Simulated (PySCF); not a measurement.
Th⁶⁰⁺: ionisation energy

Th⁶⁰⁺ [Ar] 3d10 4s2 (1S) → Th⁶¹⁺ [Ar] 3d10 4s1 (2S), as a difference of total energies. Calculation: PySCF 2.14, in an uncontracted even-tempered set (18 s from 9.5 bohr⁻², ratio 2.5; 14 p from 12 bohr⁻², ratio 2.5; 7 d from 22 bohr⁻², ratio 2.5; 4 f from 54 bohr⁻², ratio 2.7; 4 g from 82 bohr⁻², ratio 2.7); scalar relativity by spin-free X2C-1e. Correlated levels: outer shells: [Ne] frozen; virtual orbitals above 40 to 60 times the deepest correlated orbital energy dropped. The calculations carry no spin-orbit coupling.

```
                method  ionisation energy (eV)
                   UHF                  4223.7
                   LDA                  4233.9
                   PBE                  4235.4
                  PBE0                  4232.7
                r2SCAN                  4227.4
                M06-2X                  4230.4
                   M06                  4230.0
    MP2 (outer shells)                  4226.6
SCS-MP2 (outer shells)                  4226.6
```

How much does correlation contribute at MP2 (outer shells)?

4226.6 − (4223.7) = 2.9 eV, measured against UHF.

Breit and QED terms and the two-electron picture change are absent.

For comparison: 4230 ± 10 eV (theoretical estimate listed by NIST; NIST Atomic Spectra Database, ionization energies).
